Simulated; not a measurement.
Numerical settings for neutral roentgenium, [Rn] 5f14 6d10 7s1. Calculated with a radial shooting solver on a logarithmic mesh with Libxc functionals: non-relativistic Kohn-Sham, TPSS, spin-unpolarised, spherical densities, point nucleus; meta-GGA in the generalised Kohn-Sham scheme; relativity is left out, which matters for an element this heavy. The defaults (mesh step 0.008 in ln r, mesh end at 40 bohr or more with all orbitals vanishing there, Anderson mixing 0.5 over 9 steps, residual threshold near 1e-9 with the energy settled to 1e-9 hartree or 1e-11 of itself, here a cap of 92 iterations) give E = -40080.569 hartree and 7s at -3.508 eV in 11 iterations. Run on one thread of a shared host, so times are rough (Arm Neoverse V2): 0.14 s of CPU time, 0.14 s wall, 11 iterations on 2728 mesh points. Changes against that run (0 stands for a change within the tolerance of the run):

| setting | iterations | converged | E (mhartree) | e(7s) (meV) | CPU (s) |
|---|---|---|---|---|---|
| mesh step in ln r 0.08 | 2 | no | diverged | - | 0.01 |
| mesh step in ln r 0.02 | 11 | yes | +0.0121 | 0 | 0.06 |
| mesh step in ln r 0.005 | 11 | yes | 0 | 0 | 0.21 |
| mesh end (bohr) 3 | 11 | level above zero | +2.59e+03 | +3.68e+04 | 0.1 |
| mesh end (bohr) 400 | 11 | yes | 0 | 0 | 0.14 |
| residual threshold 1e-16 | 92 | no | 0 | -0.0061 | 0.53 |
| residual threshold 1e-05 | 10 | yes | 0 | +0.0159 | 0.13 |
| mixing 1.5 | 12 | yes | 0 | -0.00471 | 0.15 |
| linear mixing, mixing 0.8 | 92 | no | +9.09e+03 | +1.49e+03 | 1.2 |
| linear mixing, mixing 0.05 | 92 | no | +0.0101 | -29 | 0.84 |
| mixing history 2 | 14 | yes | 0 | -0.00527 | 0.16 |
| iteration cap 5 | 5 | no | +0.419 | -74.5 | 0.07 |

Settled on a wrong energy, with an occupied level pushed above zero by the early mesh end: mesh end (bohr) 3 (+2.59 hartree). Apart from these: no run marked as converged misses the energy by more than 1 mhartree. A mesh that ends early acts as a hard wall.
